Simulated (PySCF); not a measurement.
Isomers of C5H7BCl2.

All values: wB97X-D/def2-SVPD (PySCF) at PBE0-D3(BJ)/def2-SVP geometries, gas phase, one conformer each. Core orbitals are frozen in the response; Δα² is half the sum of the squared differences of the principal polarisabilities.

Question: Rank by HOMO–LUMO gap, lowest first.
A. `ClB(Cl)C=C1CCC1`
B. `[CH2:1]=[C:2]1[CH2:3][CH:4]([B:5]([Cl:6])[Cl:7])[CH2:8]1` with C3–C4–B5–Cl6 151°
C. `[CH2:1]=[C:2]([CH3:3])/[CH:4]=[CH:5]/[B:6]([Cl:7])[Cl:8]` with C1–C2–C4–C5 180°

Answer: C (8.30 eV), A (9.32 eV), B (9.53 eV).

Question: Rank by polarisability anisotropy Δα, highest first.
A. `[CH2:1]=[C:2]1[CH2:3][CH:4]([B:5]([Cl:6])[Cl:7])[CH2:8]1` with C3–C4–B5–Cl6 151°
B. `[CH2:1]=[C:2]([CH3:3])/[CH:4]=[CH:5]/[B:6]([Cl:7])[Cl:8]` with C1–C2–C4–C5 180°
C. `C(B(Cl)Cl)=C1CCC1`
D. `[CH2:1]=[C:2](/[CH:3]=[CH:4]/[CH3:5])[B:6]([Cl:7])[Cl:8]` with C1–C2–C3–C4 165°

Answer: B (12.70 Å³), C (8.74 Å³), D (8.22 Å³), A (5.95 Å³).

All values together:

| SMILES | μ (D) | HOMO (eV) | LUMO (eV) | α (Å³) | Δα (Å³) |
| --- | --- | --- | --- | --- | --- |
| ClB(Cl)C=C1CCC1 | 3.38 | -9.52 | -0.21 | 15.08 | 8.74 |
| C=C1CC(B(Cl)Cl)C1 | 1.36 | -9.10 | 0.43 | 14.49 | 5.95 |
| C=C(/C=C/C)B(Cl)Cl | 1.99 | -8.63 | -0.23 | 15.65 | 8.22 |
| C=C(C)/C=C/B(Cl)Cl | 3.23 | -9.07 | -0.76 | 16.71 | 12.70 |

Conformers: `[CH2:1]=[C:2]1[CH2:3][CH:4]([B:5]([Cl:6])[Cl:7])[CH2:8]1` with C3–C4–B5–Cl6 151°; `[CH2:1]=[C:2](/[CH:3]=[CH:4]/[CH3:5])[B:6]([Cl:7])[Cl:8]` with C1–C2–C3–C4 165°; `[CH2:1]=[C:2]([CH3:3])/[CH:4]=[CH:5]/[B:6]([Cl:7])[Cl:8]` with C1–C2–C4–C5 180°.

Run times: 4 timed runs behind this (TDDFT wB97X-D/def2-SVPD; inputs of 15 atoms) took 48 s to 1.9 min of wall time each, on one thread of Arm Neoverse V1 (where recorded). Some hosts were shared with other jobs, which can slow a run.
